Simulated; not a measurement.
Results of a calculation; reference values are marked as such.
The cobalt ion Co2+, configuration [Ar] 3d7.

Code: a radial shooting solver on a logarithmic mesh with Libxc functionals. Model: non-relativistic Kohn-Sham, OLYP, spin-polarised, spherical densities, point nucleus; open shells are filled with parallel spins first.

Energy parts (hartree):
part                       energy
total                 -1382.15615
kinetic                1381.19766
electron-nucleus      -3276.79616
Hartree                 572.64993
exchange-correlation    -59.20757

Orbitals (lengths in bohr, moments of r in powers of bohr; r(max) is where P^2 peaks; r(90%) holds 90 % of the orbital's charge):
| orbital | occ. | eigenvalue (hartree) | <r^4> | r(90%) | r(max) |
|---|---|---|---|---|---|
| 1s down | 1 | -276.8605 | 0.00004810 | 0.101 | 0.03750 |
| 1s up | 1 | -276.8603 | 0.00004810 | 0.101 | 0.03750 |
| 2s up | 1 | -33.19087 | 0.01084 | 0.400 | 0.2161 |
| 2s down | 1 | -33.12579 | 0.01076 | 0.400 | 0.2159 |
| 2p up | 3 | -28.91052 | 0.007988 | 0.370 | 0.1733 |
| 2p down | 3 | -28.86352 | 0.007917 | 0.369 | 0.1732 |
| 3s up | 1 | -4.43003 | 0.8073 | 1.17 | 0.6764 |
| 3s down | 1 | -4.29856 | 0.8200 | 1.17 | 0.6775 |
| 3p up | 3 | -3.14998 | 1.083 | 1.26 | 0.6815 |
| 3p down | 3 | -3.01864 | 1.117 | 1.27 | 0.6835 |
| 3d up | 5 | -1.05354 | 4.145 | 1.71 | 0.6629 |
| 3d down | 2 | -0.92976 | 5.445 | 1.82 | 0.6725 |
| 4s up | 0 | -0.76867 | 76.51 | 3.68 | 2.139 |
| 4s down | 0 | -0.74637 | 83.57 | 3.76 | 2.217 |
| 4p up | 0 | -0.55395 | 154.3 | 4.38 | 2.607 |
| 4p down | 0 | -0.54166 | 164.9 | 4.45 | 2.665 |

The highest occupied level is 3d down at -25.300 eV. Summed over all electrons, <r^2> = 15.97 bohr^2, which gives a Langevin (diamagnetic) susceptibility term of -12.6 x 10^-6 cm^3/mol. The density falls to 0.001 e/bohr^3 at r = 3.00 bohr. Virial ratio -V/T = 2.00069. Spin moment in Bohr magnetons: 3. The spin density at the nucleus is -0.880 e/bohr^3 (1s -0.030, 2s -1.882, 3s 1.032), a Fermi contact field of -46.1 T. For comparison, the ionisation energy in NIST's Atomic Spectra Database is 33.5 eV (semi-empirical). In exact Kohn-Sham theory the highest level is minus the ionisation energy, but local and semilocal functionals leave it too shallow, through self-interaction and a potential that decays too fast; potentials with the right tail come closer. The electron density at the nucleus is 1.336e+04 e/bohr^3.

Time and hardware: the run behind this took 0.12 s of wall time on one thread (processor not recorded).
